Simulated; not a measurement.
HCl4Si2, charge +1, singlet, geometry from GFN2-xTB (a state made from the parent by changing its charge); CASSCF(4,5)/STO-3G run with an electronic-structure code.

Input for the program:
Input:
```yaml
crystal:
  periodic: [false, false, false]
  atoms:
    - {symbol: Cl, position_ang: [1.88143990, -2.02007277, -0.39352026]}
    - {symbol: Si, position_ang: [1.05641258, -0.25016683, -0.20056535]}
    - {symbol: Cl, position_ang: [2.30046162, 1.22281118, 0.15883577]}
    - {symbol: Si, position_ang: [-1.34139074, -0.00876887, -0.35851142]}
    - {symbol: Cl, position_ang: [-2.11916911, -0.88681829, 1.24606770]}
    - {symbol: Cl, position_ang: [-1.72982048, 1.93848480, -0.45675251]}
    - {symbol: H, position_ang: [-1.66980816, -0.69978417, -1.60164724]}
basis:
  gaussian:
    orbitals: STO-3G
hamiltonian:
  xc: hf
total_charge: 1
magnetization: {spin_polarized: false}
correlation: {active_space: {window: {electrons: 4, orbitals: 5}}}
```

It wrote (shortened):

```
Functional definition: HF
591 factors; integrals over basis functions are off by at most 2.9e-5 eV
mean field evaluation 1: about -65030.7747 eV, gradient 3.4e1 eV
mean field evaluation 2: about -65030.8184 eV, gradient 3.4e1 eV
mean field evaluation 4: about -65036.8467 eV, gradient 1.5e0 eV
mean field evaluation 8: about -65036.8663 eV, gradient 1.4e-2 eV
mean field -65036.86631120 eV, -2390.0607533651 hartree, gradient 9.3e-6 eV, S^2 0.000000; 0 other end points of the search recorded, 0 dependent functions left out
reference -65036.86631120 eV, -2390.0607533651 hartree; 48, 48 occupied and 7, 7 virtual orbitals, 591 factors
state -65037.45112940 eV, -2390.0822450377 hartree
Total energy: -65037.45112940 eV, -2390.0822450377 hartree
```
